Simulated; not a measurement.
All-electron atom: Cf II in [Rn] 5f10 6f1 (not the ground configuration).

Calculated with a radial shooting solver on a logarithmic mesh with Libxc functionals: scalar-relativistic Kohn-Sham, LDA (Slater exchange, Perdew-Wang correlation), spin-polarised, spherical densities, finite nucleus; open shells are filled with parallel spins first (spin-orbit coupling, left out, can overturn this in heavy ions); Fermi nuclear charge, rms radius 5.84 fm (estimated from 0.836 A^(1/3) + 0.57 fm).

Energy parts (eV):
total: -895161.57
kinetic: 1081659.16
electron-nucleus: -2292234.03
Hartree: 329399.14
exchange-correlation: -13985.84

Orbitals (lengths in bohr, moments of r in powers of bohr; <r^-3> diverges for s and p1/2):
orbital  occ.  eigenvalue (eV)   <r^-3>
1s down     1        -135399.0        -
1s up       1        -135399.0        -
2s up       1        -25960.77        -
2s down     1        -25960.74        -
2p up       3        -21074.08    62400
2p down     3        -21074.05    62400
3s up       1        -6693.093        -
3s down     1        -6692.597        -
3p up       3        -5356.199    15520
3p down     3        -5355.680    15520
3d up       5        -4303.457     1622
3d down     5        -4303.034     1622
4s up       1        -1773.039        -
4s down     1        -1772.672        -
4p up       3        -1337.272     4221
4p down     3        -1336.932     4220
4d up       5        -936.8513    407.1
4d down     5        -936.4759    407.1
4f up       7        -526.4803    93.37
4f down     7        -525.9585    93.38
5s up       1        -412.9453        -
5s down     1        -411.3761        -
5p up       3        -273.7969     1075
5p down     3        -271.8601     1080
5d up       5        -138.2320    86.35
5d down     5        -136.0152    86.75
6s up       1         -68.1504        -
6s down     1         -66.1868        -
6p up       3         -35.8494    162.6
6p down     3         -34.4323    157.2
5f up       7         -15.9724    9.779
5f down     3         -13.8857    9.564
6f up       1          -2.5806  0.04411
6f down     0          -2.2123  0.04551

The highest occupied level is 6f up at -2.581 eV. Spin moment in Bohr magnetons: 5. The density falls to 0.001 e/bohr^3 at r = 3.63 bohr. The spin density at the nucleus is -13.38 e/bohr^3 (1s 0.01, 2s -3.09, 3s -13.18, 4s 9.44, 5s -48.59, 6s 42.04).

Time and hardware: the run behind this took 0.44 s of wall time on one thread (processor not recorded).
